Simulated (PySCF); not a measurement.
Screening by computed properties: pick the candidate that meets the target.

Species are written as SMILES; each is one conformer at its optimised geometry, gas phase, non-relativistic unless stated; the electronic structure was computed with PySCF and density fitting.

The conformers computed, where there is a choice (atom-mapped SMILES and torsion angles):
- `[CH3:1][CH2:2][C:3]1[CH2:4][O:5][C@@H:6]1[CH2:7][F:8]`: C1–C2–C3–C4 52°, O5–C6–C7–F8 175°
- `[CH2:1][CH2:2][C@@H:3]1[CH2:4][O:5][C@@H:6]1[CH2:7][F:8]`: C1–C2–C3–C4 -80°, O5–C6–C7–F8 180°
- `[CH2:1][C:2](=[O:3])[C@:4]([CH3:5])([F:6])[CH2:7][CH3:8]`: C1–C2–C4–C5 126°, C2–C4–C7–C8 59°
- `[CH2:1]=[CH:2][CH2:3][CH2:4][C:5]1=[N:6][CH:7]=[CH:8][N:9]1`: C1–C2–C3–C4 -115°, C2–C3–C4–C5 -178°, C3–C4–C5–N6 -89°

Question: Wanted: isotropic g value above 2.004 (unrestricted B3LYP/pcH-1, mean-field spin–orbit) and smallest rotational constant above 0.9 GHz (GFN2-xTB), at GFN2-xTB geometries. Which candidate meets both?
A. `FC[C@@H]1[C@@H](CO1)C[CH2]` [radical]
B. `[CH2]C(=O)[C@](C)(F)CC` [radical]
C. `C=CCCC1=NC=C[N]1` [radical]
D. `CC[C]1CO[C@@H]1CF` [radical]

Answer: B. Computed values:
```
                             species  isotropic g value  smallest rotational constant
          C=CCCC1=NC=C[N]1 [radical]            2.00241                     0.719 GHz
         CC[C]1CO[C@@H]1CF [radical]            2.00254                     1.047 GHz
FC[C@@H]1[C@@H](CO1)C[CH2] [radical]            2.00265                     1.113 GHz
    [CH2]C(=O)[C@](C)(F)CC [radical]            2.00528                     1.681 GHz
```

Time and hardware: 4 timed runs behind this (inputs of 18 atoms) needed 83 s to 1.9 min of wall time each, on one thread of Arm Neoverse V1 or Arm Neoverse V2. The hosts were shared with other jobs, which can slow a run.
